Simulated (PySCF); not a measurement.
PBE against B3LYP for molecules with a metal or metalloid centre: dipole moment.

Values in D, from PySCF. Where two bases are given, the first is that of PBE. B3LYP is a level with its own limits.

```
system                           basis   PBE  B3LYP  PBE − B3LYP
---------------------------  ---------  ----  -----  -----------
Si(Cl)3(SiMe3) singlet        def2-SVP  2.80   2.82        -0.02
Si(Vi)(OH)(OMe)2 singlet      def2-SVP  0.94   1.08        -0.13
Sn(OH)2(SMe)2 singlet        def2-TZVP  0.31   0.46        -0.15
In(OH)(OEt)(NH2) singlet     def2-TZVP  2.07   2.19        -0.12
Al(Et)(OMe)(OEt) singlet      def2-SVP  0.72   0.81        -0.09
Sn(OH)4 singlet              def2-TZVP  0.05   0.05         0.00
Sn(OH)2(SH)2 singlet         def2-TZVP  0.65   0.80        -0.14
Te(I)(tBu) singlet           def2-TZVP  2.34   2.40        -0.06
Si(OH)2(SMe)2 singlet        def2-TZVP  0.31   0.29         0.02
B(H)(OSiH3)2 singlet         def2-TZVP  0.83   0.85        -0.02
Al(Cl)2(iPr) singlet         def2-TZVP  2.19   2.20        -0.01
CO[Si](C)(NB(O)O)OC singlet   def2-SVP  0.79   0.74         0.05
Si(I)2(OH)2 singlet          def2-TZVP  1.51   1.50         0.01
Zn(Me)(SMe) singlet          def2-TZVP  1.73   1.74        -0.01
CB(C)CB(O)O singlet           def2-SVP  1.21   1.24        -0.04
Mg(iPr)2 singlet              def2-SVP  2.57   2.90        -0.33
Si(Br)(Me)(Et)(Vi) singlet    def2-SVP  2.38   2.44        -0.06
Al2(mu-NMe2)2(H)4 singlet     def2-SVP  0.65   0.62         0.03
aminoborane singlet          def2-TZVP  2.10   1.99         0.11
Si(I)2 singlet               def2-TZVP  0.61   0.88        -0.27
B(Cl)(nPr)2 singlet           def2-SVP  0.80   0.81        -0.01
Si(Me)(OSiH3)3 singlet        def2-SVP  0.59   0.81        -0.22
Si(H)(OH)2(SeH) singlet      def2-TZVP  2.05   2.08        -0.03
Se(Cl)(OSiH3) singlet        def2-TZVP  1.38   1.43        -0.05
```

Task: What do these rows say about the size and sign of the difference from B3LYP?

Result: The mean difference from B3LYP is -0.06 D (median -0.03) and the mean absolute one 0.08 D (median 0.05); PBE lies above in 5 and below in 19 of 24 cases. It is closest for Sn(OH)4 singlet (0.00), Al(Cl)2(iPr) singlet (-0.01), Si(I)2(OH)2 singlet (0.01) and furthest off for Mg(iPr)2 singlet (-0.33), Si(I)2 singlet (-0.27), Si(Me)(OSiH3)3 singlet (-0.22).
